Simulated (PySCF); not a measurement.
A geometry optimisation, step by step.

Compound: C₄H₁₁PSi.
SMILES with atom numbers: `[CH3:1][C@@H:2]1[CH2:3][PH:4][C@H:5]1[SiH3:6]` (hydrogens: H7, H8, H9 on C1; H10 on C2; H11, H12 on C3; H13 on P4; H14 on C5; H15, H16, H17 on Si6)

Method: PBE0-D3(BJ)/def2-SVP geometry optimisation, gas phase (PySCF); density fitting, grid level 1; the optimiser is geomeTRIC in internal coordinates, started from a GFN2-xTB structure with every atom displaced at random (about 0.01 Å). The frame can shift and turn from step to step; on so coarse a grid that alone can change the energy by a few meV, and forces under 0.02 eV/Å are noise.

Step 0: E = -21473.0058 eV, largest atomic force 1.604 eV/Å
```
atom  x, y, z in Å  |  force x, y, z in eV/Å
C1     -1.237    1.439    0.018   -0.402   1.065   0.052
C2     -0.634    0.116   -0.307   -0.099  -0.407   0.789
C3     -1.490   -1.121    0.027    1.222   0.233   1.012
P4      0.083   -2.065    0.581   -0.849  -0.072   0.594
C5      0.586   -0.271    0.550    0.503   0.422   0.289
Si6     2.317    0.188   -0.074   -0.988  -0.434   0.523
H7     -2.128    1.629   -0.605   -0.012   0.012   0.027
H8     -0.530    2.272   -0.178   -0.122  -0.184   0.087
H9     -1.561    1.513    1.078    0.158  -0.105  -0.256
H10    -0.355    0.093   -1.355    0.140  -0.109  -0.714
H11    -2.128   -0.942    0.904   -0.086  -0.008   0.029
H12    -2.054   -1.555   -0.762   -0.816  -0.538  -0.961
H13     0.455   -2.320   -0.740    0.365  -0.227  -0.782
H14     0.427    0.117    1.586    0.204  -0.148  -0.332
H15     2.423    1.633   -0.120    0.207   0.931  -0.061
H16     3.330   -0.363    0.831    0.444  -0.188   0.270
H17     2.479   -0.351   -1.425    0.132  -0.242  -0.565
```

Step 1: E = -21473.1418 eV, largest atomic force 0.348 eV/Å
```
atom  x, y, z in Å  |  force x, y, z in eV/Å
C1     -1.278    1.449    0.058    0.127  -0.059  -0.069
C2     -0.661    0.097   -0.250    0.055   0.086  -0.114
C3     -1.464   -1.159    0.119   -0.074  -0.215  -0.264
P4      0.122   -2.099    0.538   -0.007  -0.003  -0.208
C5      0.626   -0.275    0.528    0.011   0.042  -0.066
Si6     2.298    0.255   -0.143    0.074  -0.031   0.009
H7     -2.276    1.538   -0.394   -0.071   0.021  -0.040
H8     -0.655    2.267   -0.341   -0.016  -0.004   0.067
H9     -1.378    1.594    1.144   -0.052   0.017   0.045
H10    -0.432    0.045   -1.335   -0.046  -0.023   0.109
H11    -2.064   -1.018    1.034    0.040  -0.019   0.013
H12    -2.109   -1.595   -0.670    0.101   0.140   0.240
H13     0.483   -2.348   -0.841   -0.057   0.056   0.229
H14     0.541    0.060    1.577   -0.011   0.029   0.048
H15     2.437    1.748   -0.192   -0.051  -0.051   0.007
H16     3.397   -0.282    0.719   -0.011  -0.003  -0.016
H17     2.471   -0.280   -1.532   -0.012   0.018   0.009
```

Step 2: E = -21473.1495 eV, largest atomic force 0.094 eV/Å
```
atom  x, y, z in Å  |  force x, y, z in eV/Å
C1     -1.282    1.448    0.057    0.014  -0.037  -0.020
C2     -0.658    0.101   -0.253    0.000   0.040  -0.009
C3     -1.459   -1.159    0.115    0.017  -0.060  -0.070
P4      0.123   -2.096    0.535   -0.013  -0.001  -0.026
C5      0.628   -0.272    0.526   -0.003   0.025   0.024
Si6     2.303    0.248   -0.145    0.029  -0.020   0.005
H7     -2.276    1.539   -0.410    0.008   0.009  -0.015
H8     -0.658    2.274   -0.319    0.014   0.009   0.032
H9     -1.404    1.584    1.144   -0.033  -0.010   0.000
H10    -0.429    0.049   -1.334   -0.023  -0.015   0.005
H11    -2.051   -1.020    1.035    0.021   0.008   0.021
H12    -2.110   -1.587   -0.662   -0.020   0.029   0.045
H13     0.483   -2.341   -0.834    0.007   0.007   0.025
H14     0.544    0.064    1.576    0.002   0.011  -0.008
H15     2.432    1.739   -0.189   -0.013   0.001   0.001
H16     3.402   -0.292    0.713   -0.004  -0.006  -0.007
H17     2.470   -0.282   -1.536   -0.004   0.007  -0.002
```

Step 3: E = -21473.1525 eV, largest atomic force 0.075 eV/Å
```
atom  x, y, z in Å  |  force x, y, z in eV/Å
C1     -1.286    1.446    0.057   -0.027   0.004   0.006
C2     -0.656    0.103   -0.255   -0.014  -0.003   0.026
C3     -1.456   -1.158    0.114    0.055   0.023   0.026
P4      0.125   -2.095    0.531   -0.011  -0.004   0.058
C5      0.630   -0.270    0.525   -0.007   0.005   0.032
Si6     2.306    0.244   -0.147   -0.011   0.000  -0.004
H7     -2.270    1.542   -0.432    0.027   0.008  -0.012
H8     -0.655    2.279   -0.290    0.019   0.002   0.015
H9     -1.437    1.567    1.142   -0.016  -0.017  -0.009
H10    -0.428    0.051   -1.335   -0.007  -0.010  -0.031
H11    -2.037   -1.017    1.041    0.014   0.008   0.015
H12    -2.118   -1.580   -0.653   -0.058  -0.024  -0.041
H13     0.489   -2.336   -0.833    0.023  -0.007  -0.060
H14     0.546    0.068    1.574    0.003   0.003  -0.015
H15     2.431    1.735   -0.186    0.011   0.014   0.001
H16     3.407   -0.302    0.705    0.001  -0.006  -0.001
H17     2.467   -0.279   -1.540    0.001   0.002  -0.004
```

Step 4: E = -21473.1548 eV, largest atomic force 0.098 eV/Å
```
atom  x, y, z in Å  |  force x, y, z in eV/Å
C1     -1.290    1.443    0.057   -0.042   0.029   0.018
C2     -0.655    0.103   -0.256   -0.021  -0.034   0.032
C3     -1.453   -1.159    0.115    0.043   0.062   0.063
P4      0.128   -2.094    0.527    0.001  -0.011   0.065
C5      0.631   -0.269    0.525    0.000  -0.003   0.018
Si6     2.307    0.242   -0.150   -0.031   0.015  -0.009
H7     -2.256    1.552   -0.463    0.029   0.007  -0.009
H8     -0.644    2.280   -0.251    0.018  -0.003   0.002
H9     -1.480    1.545    1.138   -0.002  -0.015  -0.011
H10    -0.427    0.052   -1.336    0.000  -0.006  -0.033
H11    -2.019   -1.015    1.051    0.001   0.004   0.003
H12    -2.129   -1.576   -0.641   -0.045  -0.040  -0.061
H13     0.497   -2.330   -0.836    0.018  -0.009  -0.069
H14     0.547    0.071    1.574    0.001  -0.004  -0.011
H15     2.434    1.734   -0.181    0.021   0.012   0.003
H16     3.409   -0.313    0.693    0.005  -0.003   0.003
H17     2.458   -0.271   -1.548    0.002  -0.002  -0.004
```

Step 5: E = -21473.1562 eV, largest atomic force 0.070 eV/Å
```
atom  x, y, z in Å  |  force x, y, z in eV/Å
C1     -1.291    1.441    0.057   -0.024   0.026   0.013
C2     -0.656    0.102   -0.255   -0.014  -0.034   0.019
C3     -1.451   -1.161    0.118    0.010   0.048   0.050
P4      0.132   -2.096    0.522    0.010  -0.010   0.027
C5      0.630   -0.269    0.526    0.011   0.000  -0.007
Si6     2.304    0.245   -0.153   -0.023   0.014  -0.005
H7     -2.238    1.568   -0.492    0.015   0.005  -0.005
H8     -0.628    2.277   -0.217    0.009  -0.004  -0.001
H9     -1.515    1.529    1.133    0.004  -0.006  -0.005
H10    -0.427    0.050   -1.335    0.000  -0.003  -0.014
H11    -2.006   -1.016    1.060   -0.007  -0.002  -0.006
H12    -2.138   -1.577   -0.632   -0.007  -0.025  -0.035
H13     0.503   -2.324   -0.844    0.002  -0.003  -0.032
H14     0.547    0.070    1.576   -0.005  -0.006  -0.003
H15     2.438    1.736   -0.173    0.015   0.003   0.005
H16     3.408   -0.322    0.681    0.004  -0.001   0.002
H17     2.447   -0.259   -1.555    0.000  -0.001  -0.002
```

Step 6: E = -21473.1567 eV, largest atomic force 0.031 eV/Å
```
atom  x, y, z in Å  |  force x, y, z in eV/Å
C1     -1.290    1.442    0.058   -0.002   0.007   0.003
C2     -0.658    0.100   -0.253   -0.004  -0.014   0.005
C3     -1.451   -1.163    0.120   -0.011   0.016   0.024
P4      0.134   -2.098    0.518    0.009  -0.004  -0.002
C5      0.629   -0.270    0.527    0.014   0.005  -0.020
Si6     2.301    0.249   -0.154   -0.006   0.005   0.000
H7     -2.227    1.579   -0.505    0.002   0.003  -0.002
H8     -0.615    2.273   -0.202    0.002  -0.002   0.001
H9     -1.528    1.523    1.131    0.001  -0.001   0.001
H10    -0.429    0.048   -1.334   -0.004  -0.002   0.000
H11    -2.004   -1.020    1.064   -0.007  -0.004  -0.007
H12    -2.141   -1.580   -0.628    0.014  -0.005  -0.008
H13     0.502   -2.321   -0.851   -0.006   0.001   0.000
H14     0.547    0.066    1.577   -0.007  -0.005   0.003
H15     2.441    1.740   -0.165    0.004  -0.002   0.005
H16     3.407   -0.325    0.673    0.002  -0.001  -0.001
H17     2.439   -0.247   -1.559   -0.002   0.001  -0.001
```

Step 7: E = -21473.1569 eV, largest atomic force 0.022 eV/Å
```
atom  x, y, z in Å  |  force x, y, z in eV/Å
C1     -1.288    1.442    0.059    0.009  -0.004  -0.003
C2     -0.659    0.099   -0.252    0.003   0.002  -0.002
C3     -1.452   -1.164    0.122   -0.014  -0.005   0.006
P4      0.135   -2.100    0.515    0.005   0.001  -0.011
C5      0.629   -0.271    0.527    0.010   0.005  -0.019
Si6     2.299    0.251   -0.155    0.005  -0.001   0.004
H7     -2.220    1.586   -0.509   -0.004   0.001   0.000
H8     -0.607    2.270   -0.196   -0.001   0.000   0.003
H9     -1.531    1.523    1.132   -0.001   0.002   0.003
H10    -0.431    0.046   -1.333   -0.005  -0.001   0.005
H11    -2.005   -1.023    1.066   -0.005  -0.002  -0.005
H12    -2.140   -1.582   -0.628    0.016   0.005   0.004
H13     0.499   -2.319   -0.856   -0.007   0.001   0.010
H14     0.546    0.062    1.578   -0.006  -0.002   0.003
H15     2.443    1.742   -0.157   -0.002  -0.002   0.003
H16     3.407   -0.328    0.667   -0.001  -0.002  -0.002
H17     2.434   -0.237   -1.563   -0.002   0.003   0.000
```

Problem. Summarise the path.

Solution. The energy falls by 14.58 kJ/mol from step 0 to step 7; nine tenths of that is first reached at step 2. It falls at every step. The largest force goes from 1.604 to 0.022 eV/Å. Among the bonds Si6–H15 changes most, from 1.450 to 1.498 Å; the atoms move by 0.063 Å rms after alignment.

The cost below is that of the whole optimisation. Hardware: one thread of an Arm Neoverse V2, no GPU, shared host with 96 logical CPUs at a one-minute load of 63. Cost: 61 s wall, 0.60 GiB resident at most.
